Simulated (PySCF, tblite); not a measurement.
A complex of arsenic trifluoride and methylamine

A gas-phase complex of arsenic trifluoride and methylamine; neutral, singlet. The structure comes from a short search (6 tight-binding starts) and was relaxed by PBE0-D3(BJ)/def2-SVPD; another way of binding may lie lower. No frequency run checks that it is a minimum.

```csv
part,name,SMILES,atoms,charge,multiplicity
1,arsenic trifluoride,F[As](F)F,1–4,0,1
2,methylamine,CN,5–11,0,1
```

```xyz
11

F     0.824    0.970    0.541
As   -0.348   -0.188    1.198
F    -1.611    0.448    0.153
F     0.239   -1.448    0.117
C    -1.732   -2.930    2.360
N    -2.075   -1.886    1.408
H    -2.469   -3.748    2.400
H    -1.645   -2.494    3.365
H    -0.756   -3.355    2.091
H    -2.116   -2.235    0.454
H    -2.968   -1.447    1.614
```
(Å; atoms numbered from 1)

Contacts between parts, classed by geometry: As2···N6 2.430 Å (short pnictogen bond, 163°).

Interaction energies are complex less parts, with the parts frozen as they stand in it; counterpoise-corrected, in kcal/mol (PySCF).

(1) How strongly do the parts interact, level by level?

(2) What holds them together? Decompose the wB97M-D3(BJ)/def2-SVPD energy: frozen parts, their antisymmetrised product, then relaxation.

The parts were also relaxed and run alone, at the levels used for the complex: shieldings by PBE0/pcSseg-1; core levels by delta-SCF with SCAN, pcX-2 on the ionised atom and pcseg-1 elsewhere, spin-free X2C.

Values alone: F1–As2 bond (Å): 1.737; shielding of As2 (ppm): 978.8; shielding of N6 (ppm): 247.7; shielding of F1 (ppm): 192.4; F1 1s core level (eV): 692.72; F3 1s core level (eV): 692.73; N6 1s core level (eV): 405.10.

(3) What does binding change?

Answers

(1) 
```tsv
level	interaction	superposition error removed
wB97M-D3(BJ)/def2-SVPD	-13.23	-1.82
PBE0-D3(BJ)/def2-SVPD	-14.88	-1.84
```

(2) electrostatic -43.2, Pauli repulsion +54.7, orbital relaxation -23.9, dispersion correction -2.6 kcal/mol, which sum to the value before the counterpoise correction; the Pauli term holds the exchange-correlation of the frozen density too. Of the attraction, 62 % is electrostatic, 34 % is orbital relaxation, 4 % is dispersion correction.

(3) 
```
              property   alone  in the complex  change
       F1–As2 bond (Å)   1.737           1.774  +0.037
shielding of As2 (ppm)   978.8          1065.6   +86.8
 shielding of N6 (ppm)   247.7           204.7   -43.0
 shielding of F1 (ppm)   192.4           187.4    -5.0
 F1 1s core level (eV)  692.72          690.71   -2.01
 F3 1s core level (eV)  692.73          691.48   -1.25
 N6 1s core level (eV)  405.10          406.26   +1.16
```

Shieldings and excitations lack spin-orbit coupling, which matters at and next to atoms heavier than Zn.

Run times: 5 timed runs behind this (inputs of 11 atoms) took 19 to 51 s of wall time each (median 23 s), on one thread of Arm Neoverse V2. Among them: PBE0/pcSseg-1 NMR shielding in PySCF, 20 s. The hosts were shared with other jobs.
